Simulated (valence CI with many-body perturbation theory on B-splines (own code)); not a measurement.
Sensitivity of CI+MBPT for Es78+

Computed by configuration interaction combined with many-body perturbation theory (CI+MBPT): three valence electrons over a frozen Dirac-Fock core [Ar], radial functions for each j: 6 s, 6 p, 5 d, 5 f, 1 g, with the one-electron correlation potential Σ1 (screened to all orders), the two-electron term Σ2, the three-electron term Σ3, Breit, model QED; selected single and double excitations, second order for the rest, scaled by the run's own slope (own B-spline code, finite nucleus).

The last digits are not significant, and no measured levels were compared; by estimate large intervals hold to a few tenths of a per cent, small ones and those within an open d or f shell to about a per cent. Only levels of the ground parity were solved; by the run's estimate the other parity begins above the list, which can be wrong where configurations are misplaced.

The reference run has the lowest level (3d3/2^3) J=3/2 and an ionisation energy of 10595.9 eV. Its largest variational space holds 1996 state functions.

Levels are named by their leading jj configuration (3d3/2^4 stands for four electrons in 3d with j = 3/2), which in mixed levels can hold well under half, so a name can repeat and another be missing. Letters in brackets count levels of one name in rising energy.

Changed runs:
A. Breit term on → off; QED terms on → off
B. correlating orbitals by l 3 3 3 3 1 → 4 4 3 0 0
C. screening of Σ1 on → off
D. Davidson tolerance 2e-05 → 0.03 (bad on purpose)

Excitation energies of the reference run in cm⁻¹, and shifts in cm⁻¹:

```
                    Level  Reference       A      B       C  D
(3d3/2^2 3d5/2) J=5/2 [a]    2231870  +41158   -944    +415  0
    (3d3/2^2 3d5/2) J=3/2    2301280  +34647   -443    +415  0
    (3d3/2^2 3d5/2) J=9/2    2326560  +75130   -633    +414  0
    (3d3/2^2 3d5/2) J=7/2    2344930  +63838   -460    +416  0
    (3d3/2^2 3d5/2) J=1/2    2363930  +39953    +12    +415  0
(3d3/2^2 3d5/2) J=5/2 [b]    2661800  +36109  +1544    +419  0
   Ionisation energy (eV)    10595.9   +13.9   -0.3  +0.013  0
```

No effect on these energies: D.

Run times: 5 timed runs behind this took 11 to 13 s of wall time each (median 13 s), on one thread of Arm Neoverse V2. The hosts were shared with other jobs.
